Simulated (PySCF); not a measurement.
potassium atom (K), doublet.

The PySCF input:
```python
from pyscf import gto, scf, dft

mol = gto.M(
    atom='''
K     0.00000000    0.00000000    0.00000000
''',
    basis='def2-tzvp',
    spin=1,
    verbose=5,
)

mf = dft.UKS(mol)
mf.xc = 'lda,vwn'
mf.kernel()
mf.analyze()
```

Q: What <S^2> does SVWN5/def2-TZVP (PySCF) give?

A: 0.750

Q: Give the total energy at the level SVWN5/def2-TZVP.

A: -598.178682 Ha

Q: Predict the HOMO energy from SVWN5/def2-TZVP.

A: -2.62 eV

Q: What number of basis functions does SVWN5/def2-TZVP give?

A: 33

These values belong to the state on which the SCF converged, which isn't shown to be the lowest.
